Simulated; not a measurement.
The structure below was handed to an optimiser as a first guess. [TiH2(CH3)]+, start shape: pyramidal, angles summing to 284°.

```xyz
7

Ti     0.5188     0.8987     1.0790
H      2.1265     0.8987     0.0744
H     -0.2850     2.2910     0.0744
C     -0.4744    -0.8217    -0.1623
H      0.1736    -1.0889    -0.9971
H     -0.6215    -1.6928     0.4761
H     -1.4381    -0.4850    -0.5444
```
Charge +1, spin multiplicity 1.

Method: PBE/def2-TZVP, restricted as run.

After 27 energy evaluations the energy has fallen by 112.6 kJ/mol and it rearranges, and the centre is five-coordinate with largest angles of 111° and 111°, with the two methyl C–H bonds that lean towards Ti (agostic) stretched to 1.13 Å. Against the intended bonding: Newly counted as bonds: Ti1–H5 (2.89 → 2.13 Å), Ti1–H7 (2.89 → 2.13 Å). The end point (Cs): minimum.

Final distances Ti1–H2 1.677 Å, Ti1–H3 1.677 Å, Ti1–C4 1.898 Å, Ti1–H5 2.134 Å, Ti1–H7 2.134 Å; angles at Ti1 32, 32, 51, 70, 70, 102, 102, 109, 111, 111°.

Bonds are judged by distance (1.2 times the sum of covalent radii, 1.32 for bridging hydrogen, 1.5 where pieces are held stiffly; atoms across a flat four-ring of two O, N, S or halogen bridges, and doubly bridged s-block atoms, are not joined).
